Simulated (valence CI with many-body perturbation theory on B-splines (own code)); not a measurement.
**Questions on Rf⁸³⁺**

Calculated by relativistic CI+MBPT: three valence electrons over a frozen Dirac-Fock core [Ar], radial functions for each j: 7 s, 7 p, 8 d, 6 f, 4 g, 1 h, with the one-electron correlation potential Σ1, the two-electron term Σ2, the three-electron term Σ3, Breit, model QED; selected CI, second order for the rest, scaled by the run's own slope (own B-spline code, finite nucleus).

The last digits are not significant, and no measured levels were compared; by estimate large intervals hold to a few tenths of a per cent, small ones and those within an open d or f shell to about a per cent. The list stops below the first excitations out of the core. Only levels of the ground parity were solved; by the run's estimate the other parity begins above the list, which can be wrong where configurations are misplaced.

Levels are named by their leading jj configuration (3d3/2^4 stands for four electrons in 3d with j = 3/2), which in mixed levels can hold well under half, so a name can repeat and another be missing.

Rates and lifetimes use the calculated energies. Strong lines usually hold to 10 to 20 %, long lifetimes can be off by a factor of two.

(1) What is the ground level?

(2) How well does LS coupling describe the low levels?

(3) What is the ionisation energy?

## Answers

(1) (3d3/2^3) J=3/2, composition 44 % 3d3 2D + 37 % 3d3 4F + 13 % 3d3 2P, g = 0.752.

(2) Among the lowest 6 levels the leading LS term, summed over configurations, holds 52 % on average. For single configurations the figures are 52 % in LS and 100 % in jj coupling. Terms mix most in the J = 3/2 level at 2894300 cm⁻¹, where the leading one holds 38 %.

(3) 11966 eV; NIST lists 11960 ± 190 eV (theoretical).

Timing: the calculation behind this needed 17 s of wall time on one thread of Arm Neoverse V1. The host was shared with other jobs.
